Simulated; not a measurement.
Input (PBE0/def2-QZVPP):
A basis named .json is the Basis Set Exchange file of that set.

Input:
```yaml
crystal:
  periodic: [false, false, false]
  atoms:
    - {symbol: F, position_ang: [-1.24266727, 0.45784557, -0.84355110]}
    - {symbol: C, position_ang: [-0.34057539, 0.08116397, 0.06912834]}
    - {symbol: F, position_ang: [-1.01240281, -0.28696499, 1.16538175]}
    - {symbol: C, position_ang: [0.91024792, 0.91430640, 0.23464563]}
    - {symbol: C, position_ang: [1.56088113, -0.14473149, -0.23256775]}
    - {symbol: O, position_ang: [0.47768892, -1.01079204, -0.42950334]}
    - {symbol: H, position_ang: [1.12676465, 1.90769370, 0.57812612]}
    - {symbol: H, position_ang: [2.56403278, -0.46371582, -0.46581252]}
basis:
  gaussian:
    orbitals: def2-QZVPP.json
hamiltonian:
  xc: {name: PBE0}
```

Output:

```
Functional definition: PBE0
integrals: 0.40 GiB planned
1185 factors; their error is unknown
mean field: 3.49 GiB planned
mean field evaluation 1: about -10611.0345 eV, gradient 5.4e1 eV
mean field evaluation 2: about -10609.8920 eV, gradient 6.0e1 eV
mean field evaluation 4: about -10616.3443 eV, gradient 3.9e0 eV
mean field evaluation 8: about -10616.3706 eV, gradient 6.4e-1 eV
mean field evaluation 16: about -10616.3710 eV, gradient 5.2e-5 eV
mean field -10616.37098029 eV, -390.1444374908 hartree, gradient 5.2e-5 eV, S^2 0.000000; 0 other end points of the search recorded, 0 dependent functions left out
reference -10616.37100922 eV, -390.1444385539 hartree; 23, 23 occupied and 379, 379 virtual orbitals, 1185 factors
Total energy: -10616.37100922 eV, -390.1444385539 hartree
```
